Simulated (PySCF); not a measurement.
## C30H52: Orbital levels and atomic charges

System: C30H52 (nanocrystal C).

Cartesian coordinates (Å):
```
  1 C    -4.334   -1.270   -0.479
  2 C    -8.111   -1.342   -0.438
  3 C    -2.431    0.419   -0.419
  4 C    -3.344   -0.447   -1.299
  5 C    -6.278    0.417   -0.417
  6 C    -7.195   -0.460   -1.281
  7 C    -4.334    0.477    1.269
  8 C    -3.344    1.297    0.446
  9 C    -5.244   -0.396    0.394
 10 C    -8.111    0.436    1.341
 11 C    -7.195    1.281    0.460
 12 C    -8.975   -0.489    0.487
 13 C     7.196   -1.281   -0.460
 14 C     3.344   -1.297   -0.447
 15 C    -0.497   -1.280   -0.464
 16 C     8.975    0.488   -0.485
 17 C     8.113   -0.436   -1.340
 18 C     5.244    0.395   -0.395
 19 C     4.334   -0.478   -1.270
 20 C     1.411    0.404   -0.403
 21 C     0.497   -0.461   -1.282
 22 C     7.194    0.458    1.282
 23 C     8.111    1.341    0.440
 24 C     6.278   -0.417    0.416
 25 C     3.344    0.448    1.298
 26 C     4.335    1.270    0.478
 27 C     2.430   -0.418    0.419
 28 C    -0.497    0.462    1.282
 29 C     0.497    1.281    0.463
 30 C    -1.412   -0.403    0.403
 31 H    -4.927   -1.896   -1.147
 32 H    -3.780   -1.947    0.176
 33 H    -8.753   -1.933   -1.095
 34 H    -7.517   -2.041    0.152
 35 H    -1.868    1.082   -1.084
 36 H    -2.755   -1.113   -1.931
 37 H    -3.898    0.213   -1.971
 38 H    -5.735    1.089   -1.090
 39 H    -6.613   -1.073   -1.970
 40 H    -7.817    0.201   -1.891
 41 H    -3.780   -0.177    1.946
 42 H    -4.926    1.145    1.896
 43 H    -3.899    1.970   -0.213
 44 H    -2.755    1.929    1.112
 45 H    -5.796   -1.064    1.062
 46 H    -7.516   -0.153    2.040
 47 H    -8.752    1.094    1.933
 48 H    -7.817    1.891   -0.202
 49 H    -6.613    1.969    1.073
 50 H    -9.579   -1.132    1.132
 51 H    -9.658    0.115   -0.115
 52 H     6.614   -1.969   -1.075
 53 H     7.817   -1.893    0.201
 54 H     2.754   -1.929   -1.112
 55 H     3.897   -1.970    0.213
 56 H    -1.083   -1.910   -1.132
 57 H     0.054   -1.954    0.196
 58 H     9.581    1.132   -1.127
 59 H     9.658   -0.115    0.119
 60 H     8.755   -1.093   -1.932
 61 H     7.519    0.155   -2.039
 62 H     5.797    1.063   -1.063
 63 H     4.926   -1.146   -1.896
 64 H     3.780    0.177   -1.946
 65 H     1.972    1.069   -1.067
 66 H     1.084   -1.128   -1.913
 67 H    -0.053    0.200   -1.956
 68 H     7.816   -0.203    1.892
 69 H     6.611    1.071    1.971
 70 H     7.516    2.040   -0.150
 71 H     8.751    1.933    1.099
 72 H     5.734   -1.091    1.087
 73 H     3.898   -0.212    1.970
 74 H     2.755    1.114    1.929
 75 H     3.781    1.946   -0.177
 76 H     4.928    1.896    1.145
 77 H     1.867   -1.081    1.083
 78 H     0.052   -0.199    1.955
 79 H    -1.084    1.131    1.912
 80 H    -0.054    1.955   -0.197
 81 H     1.083    1.911    1.132
 82 H    -1.973   -1.069    1.066
```

Method: PBE0/def2-SVP, gas phase, PySCF, fitting set def2-universal-JFIT up to Ne and JKFIT beyond, grid level 1.

Question: Give the orbital energies near the gap.

Answer: 
```json
{"orbital": "HOMO-4", "eV": "-8.05"}
{"orbital": "HOMO-3", "eV": "-7.82"}
{"orbital": "HOMO-2", "eV": "-7.74"}
{"orbital": "HOMO-1", "eV": "-7.52"}
{"orbital": "HOMO", "eV": "-7.51"}
{"orbital": "LUMO", "eV": "1.36"}
{"orbital": "LUMO+1", "eV": "1.47"}
{"orbital": "LUMO+2", "eV": "1.64"}
{"orbital": "LUMO+3", "eV": "1.73"}
```

Question: Give the partial charges of the non-hydrogen atoms.

Answer: 
| atom | Mulliken | IAO | Hirshfeld |
| --- | --- | --- | --- |
| C1 | 0.02 | -0.25 | -0.07 |
| C2 | -0.05 | -0.25 | -0.07 |
| C3 | -0.14 | -0.10 | -0.02 |
| C4 | 0.02 | -0.25 | -0.07 |
| C5 | -0.15 | -0.10 | -0.02 |
| C6 | 0.01 | -0.25 | -0.07 |
| C7 | 0.02 | -0.25 | -0.07 |
| C8 | 0.02 | -0.25 | -0.07 |
| C9 | -0.14 | -0.10 | -0.02 |
| C10 | -0.05 | -0.25 | -0.07 |
| C11 | 0.01 | -0.25 | -0.07 |
| C12 | -0.04 | -0.25 | -0.07 |
| C13 | 0.01 | -0.25 | -0.07 |
| C14 | 0.02 | -0.25 | -0.07 |
| C15 | 0.02 | -0.25 | -0.07 |
| C16 | -0.04 | -0.25 | -0.07 |
| C17 | -0.05 | -0.25 | -0.07 |
| C18 | -0.14 | -0.10 | -0.02 |
| C19 | 0.02 | -0.25 | -0.07 |
| C20 | -0.14 | -0.10 | -0.02 |
| C21 | 0.02 | -0.25 | -0.07 |
| C22 | 0.01 | -0.25 | -0.07 |
| C23 | -0.05 | -0.25 | -0.07 |
| C24 | -0.15 | -0.10 | -0.02 |
| C25 | 0.02 | -0.25 | -0.07 |
| C26 | 0.02 | -0.25 | -0.07 |
| C27 | -0.14 | -0.10 | -0.02 |
| C28 | 0.02 | -0.25 | -0.07 |
| C29 | 0.02 | -0.25 | -0.07 |
| C30 | -0.14 | -0.10 | -0.02 |

Time and hardware: the PySCF run behind this (82 atoms in its input) took 5.5 min of wall time on 4 threads of Arm Neoverse N1, with a peak memory of 3.2 GiB. The host was shared with other jobs.
